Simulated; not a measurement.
Results of a calculation; reference values are marked as such.
Q: Coherent X-ray form factor from a spherical all-electron density. Level of theory: scalar-relativistic Kohn-Sham, LDA (Slater exchange, Perdew-Wang correlation), spin-polarised, spherical densities, finite nucleus; Fermi nuclear charge, rms radius of each element as measured or else 0.836 A^(1/3) + 0.57 fm (a radial shooting solver on a logarithmic mesh with Libxc functionals).

sin(theta)/lambda (1/angstrom),f0 (electrons)
0.05,82.864
0.1,79.858
0.15,75.854
0.2,71.618
0.25,67.547
0.3,63.754
0.4,56.945
0.5,51.032
0.6,45.953
0.8,37.927
1,31.811
1.25,25.769
1.5,21.203
2,15.842

The species is in the configuration that NIST lists as its ground one. Which atom or ion scatters so?

A: The astatine ion At+, [Hg] 6p4. Extrapolating in s^2 from the first two rows gives f0(0) = 83.9, near the electron count 84; among species with that count, the fall with angle is slower the higher Z, and the table is that of Z = 85; from so few rows the species is fixed only to a neighbour or two.

Run time: the run behind this took 0.3 s on one thread (processor not recorded).
